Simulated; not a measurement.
Results of a calculation; reference values are marked as such.
Task: Hs+, 107 electrons, occupied as [Hg] 5f14 6p4 6d5 7s2 7d2 (not the ground configuration). Code: a radial shooting solver on a logarithmic mesh with Libxc functionals. Model: scalar-relativistic Kohn-Sham, BLYP, spin-polarised, spherical densities, finite nucleus; open shells are filled with parallel spins first (spin-orbit coupling, left out, can overturn this in heavy ions); Fermi nuclear charge, rms radius 5.97 fm (estimated from 0.836 A^(1/3) + 0.57 fm). Some entries of the table are withheld. Estimate them.

| orbital | occ. | eigenvalue (hartree) | <r^2> (bohr^2) | r(max) (bohr) |
|---|---|---|---|---|
| 1s up | 1 | -6400.500 | 0.0001598 | 0.005804 |
| 1s down | 1 | -6400.495 | 0.0001598 | 0.005804 |
| 2s up | 1 | -1280.655 | 0.002334 | 0.03682 |
| 2s down | 1 | -1280.645 | 0.002334 | 0.03682 |
| 2p up | 3 | -987.0672 | 0.002340 | 0.03347 |
| 2p down | 3 | -987.0564 | 0.002340 | 0.03347 |
| 3s up | 1 | -340.2395 | 0.01511 | 0.1060 |
| 3s down | 1 | -340.2337 | 0.01511 | 0.1060 |
| 3p up | 3 | -261.4479 | 0.01764 | 0.1133 |
| 3p down | 3 | -261.4419 | 0.01764 | 0.1133 |
| 3d up | 5 | -209.7566 | 0.01498 | 0.09359 |
| 3d down | 5 | -209.7485 | 0.01498 | 0.09359 |
| 4s up | 1 | -95.67181 | 0.06771 | 0.2348 |
| 4s down | 1 | -95.66092 | 0.06771 | 0.2348 |
| 4p up | 3 | -70.13234 | 0.08397 | 0.2598 |
| 4p down | 3 | -70.12197 | 0.08396 | 0.2598 |
| 4d up | 5 | -50.44395 | 0.09056 | 0.2623 |
| 4d down | 5 | -50.43224 | 0.09054 | 0.2623 |
| 4f up | 7 | -31.60037 | 0.08288 | 0.2219 |
| 4f down | 7 | -31.58918 | 0.08286 | 0.2219 |
| 5s up | 1 | -24.48101 | 0.2655 | 0.4705 |
| 5s down | 1 | -24.45619 | 0.2656 | 0.4706 |
| 5p up | 3 | -16.07824 | 0.3519 | 0.5345 |
| 5p down | 3 | -16.05609 | 0.3517 | 0.5347 |
| 5d up | 5 | -9.05002 | 0.4595 | 0.5902 |
| 5d down | 5 | -9.02477 | 0.4577 | 0.5903 |
| 6s up | 1 | -4.87276 | 1.157 | 0.9521 |
| 6s down | 1 | -4.76696 | 1.141 | 0.9468 |
| 6p up | 3 | -2.71908 | 1.779 | 1.152 |
| 5f up | 7 | -2.60508 | 0.7438 | 0.6694 |
| 6p down | 1 | -2.56846 | 1.770 | 1.143 |
| 5f down | 7 | -2.55285 | 0.7263 | 0.6679 |
| 6d up | 5 | -1.01520 | 3.377 | 1.489 |
| 7s up | 1 | -0.92237 | 5.996 | 2.108 |
| 6d down | 0 | -0.87009 | 3.616 | 1.500 |
| 7s down | 1 | -0.83770 | 6.379 | 2.156 |
| 7p up | 0 | (1) | (2) | 2.788 |
| 7p down | 0 | (3) | (4) | 2.867 |
| 7d up | 2 | -0.18918 | (5) | 4.578 |
| 6f up | 0 | -0.10771 | 34.03 | 4.512 |

Result: 
(1) 7p up eigenvalue (hartree): -0.48315
(2) 7p up <r^2> (bohr^2): 11.18
(3) 7p down eigenvalue (hartree): -0.43688
(4) 7p down <r^2> (bohr^2): 11.59
(5) 7d up <r^2> (bohr^2): 29.64

Timing: the run behind this needed 0.52 s (wall time) on one thread (processor not recorded).
